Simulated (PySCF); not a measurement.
Input for PySCF:
```python
from pyscf import gto, scf, dft, solvent

mol = gto.M(
    atom='''
Si    2.79365590    0.31661071    0.01313599
C     1.06151391   -0.39745580    0.18123767
C    -0.06852056    0.30583981    0.23028639
Si   -1.80410188   -0.41146223    0.38937679
C    -2.85975085    0.21489964   -1.06101629
H     2.72292288    1.77875795   -0.01627526
H     3.40095392   -0.17413984   -1.22825164
H     3.60761049   -0.12031504    1.15149093
H     0.98572975   -1.47850157    0.24028741
H     0.00891685    1.38717753    0.17228491
H    -1.73923356   -1.87823205    0.36846209
H    -2.40000045    0.03794665    1.65677991
H    -2.91554934    1.29995008   -1.06885160
H    -2.44942011   -0.09951458   -2.01679915
H    -3.87514197   -0.16490995   -0.99735330
''',
    basis='6-31g',
    verbose=4,
)

mf = dft.RKS(mol)
mf.xc = 'pbe0'
mf = mf.PCM()
mf.with_solvent.method = 'IEF-PCM'
mf.with_solvent.eps = 19.264
mf.with_solvent.vdw_scale = 1.1
mf.kernel()
mf.analyze()
```

Question: Predict the total energy from PBE0/6-31G, IEF-PCM(2-propanol) run with PySCF.

Answer: -698.7696 Eh

Question: Predict the HOMO-LUMO gap from PBE0/6-31G, IEF-PCM(2-propanol).

Answer: 7.45 eV

Question: What number of basis functions does PBE0/6-31G, IEF-PCM(2-propanol) give?

Answer: 73

Question: Estimate the dipole moment that PBE0/6-31G, IEF-PCM(2-propanol) returns for this input.

Answer: 0.82 D
